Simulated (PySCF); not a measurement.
# AlAt from Hartree–Fock to correlated methods

State: ¹Σ⁺ (singlet), closed shell. Set-up: Al def2-SVP, At def2-SVP with ECP60; scalar-relativistic core potentials (PySCF 2.14). De refers to Al + At in their high-spin ground configurations, without counterpoise correction. A positive dipole means Al(−)At(+).

| Level | Re (Å) | ωe (cm⁻¹) | De (eV) | μ (D) |
| --- | --- | --- | --- | --- |
| RHF | 2.669 | 284 | 2.58 | -2.19 |
| RHF-MP2 | 2.646 | 296 | 3.51 | n/a |
| RHF-SCS-MP2 | 2.653 | 292 | 3.39 | n/a |
| RHF-CCSD | 2.650 | 294 | 3.34 | n/a |
| RHF-CCSD(T) | 2.648 | 295 | 3.43 | n/a |
| PBE | 2.664 | 285 | 3.75 | -1.46 |
| BP86 | 2.670 | 282 | 3.72 | -1.60 |
| TPSS | 2.661 | 285 | 3.65 | -1.40 |
| r²SCAN | 2.649 | 291 | 3.67 | -1.41 |
| PBE0 | 2.644 | 293 | 3.64 | -1.63 |
| MN15 | 2.629 | 294 | 3.84 | -1.72 |

The bond length runs from 2.629 Å (MN15) to 2.670 Å (BP86). De spans 2.58 eV (RHF, mean field) to 3.84 eV (MN15, hybrid meta-GGA). Correlation at CCSD(T) changes the Hartree–Fock bond energy by +0.85 eV; the triples alone change it by +0.09 eV.

Correlated steps freeze 9 core orbitals. Correlated levels converge slowly with the basis: in double zeta they bind strong bonds too weakly, by up to about 1 eV, and carry superposition errors of some tenths. These are scalar-relativistic numbers at best; spin–orbit coupling would shift them, the dissociation energy most. Where the molecule has an RHF reference, its open-shell atoms are computed with UHF.

The whole job (state search and all levels along the bond) took about 1 min on 1 thread of Arm Neoverse V2 (shared host), peak memory 0.47 GiB.
